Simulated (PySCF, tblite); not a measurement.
A complex of GeH3F and dimethyl sulfide

A gas-phase complex of GeH3F and dimethyl sulfide; neutral, singlet. The structure comes from a short search (6 tight-binding starts) and was relaxed by PBE0-D3(BJ)/def2-SVPD; another way of binding may lie lower. No frequency run checks that it is a minimum.

```json
{"part": "1", "name": "GeH3F", "SMILES": "[F][GeH3]", "atoms": "1–5", "charge": "0", "multiplicity": "1"}
{"part": "2", "name": "dimethyl sulfide", "SMILES": "CSC", "atoms": "6–14", "charge": "0", "multiplicity": "1"}
```

Coordinates in Å:
```
Ge1    -0.629   -0.349    0.901
F2      0.738    0.766    0.628
H3     -0.776   -1.040   -0.459
H4     -1.764    0.620    1.261
H5     -0.124   -1.228    2.047
C6     -4.034   -1.357    0.020
S7     -3.041   -2.094    1.332
C8     -3.737   -1.238    2.758
H9     -5.100   -1.570    0.172
H10    -3.873   -0.270   -0.029
H11    -3.711   -1.808   -0.927
H12    -3.619   -0.150    2.655
H13    -3.183   -1.575    3.644
H14    -4.799   -1.489    2.884
```

Contacts between parts, classed by geometry: F2–Ge1···S7 3.008 Å (tetrel bond, 177°).

Interaction energies are complex less parts, with the parts frozen as they stand in it; counterpoise-corrected, in kcal/mol (PySCF).

(1) Give the interaction energy at each level run.

(2) What holds them together? Decompose the wB97M-D3(BJ)/def2-SVPD energy: frozen parts, their antisymmetrised product, then relaxation.

The parts were also relaxed and run alone, at the levels used for the complex: shieldings by PBE0/pcSseg-1; core levels by delta-SCF with SCAN, pcX-2 on the ionised atom and pcseg-1 elsewhere, spin-free X2C (2p3/2 is the spin-free 2p value less a third of a first-order spin-orbit splitting).

Values alone: F2–Ge1 bond (Å): 1.761; shielding of Ge1 (ppm): 1353.9; shielding of S7 (ppm): 594.8; shielding of F2 (ppm): 443.1; F2 1s core level (eV): 691.34; C6 1s core level (eV): 291.28; S7 2p3/2 core level (eV): 169.15.

(3) What does binding change?

Answers

(1) 
```
                 level  interaction  superposition error removed
wB97M-D3(BJ)/def2-SVPD        -6.72                        -1.26
 PBE0-D3(BJ)/def2-SVPD        -7.82                        -1.26
```

(2) electrostatic -16.4, Pauli repulsion +20.3, orbital relaxation -9.3, dispersion correction -2.7 kcal/mol, which sum to the value before the counterpoise correction; the Pauli term holds the exchange-correlation of the frozen density too. Of the attraction, 58 % is electrostatic, 33 % is orbital relaxation, 10 % is dispersion correction.

(3) 
| property | alone | in the complex | change |
| --- | --- | --- | --- |
| F2–Ge1 bond (Å) | 1.761 | 1.785 | +0.024 |
| shielding of Ge1 (ppm) | 1353.9 | 1425.0 | +71.1 |
| shielding of S7 (ppm) | 594.8 | 590.5 | -4.3 |
| shielding of F2 (ppm) | 443.1 | 384.2 | -58.9 |
| F2 1s core level (eV) | 691.34 | 690.08 | -1.26 |
| C6 1s core level (eV) | 291.28 | 291.70 | +0.42 |
| S7 2p3/2 core level (eV) | 169.15 | 169.72 | +0.57 |

Shieldings and excitations lack spin-orbit coupling, which matters at and next to atoms heavier than Zn.

Run times: on one thread of AMD EPYC 7R43, PBE0/pcSseg-1 NMR shielding in PySCF, 42 s. The hosts were shared, so the times are rough.
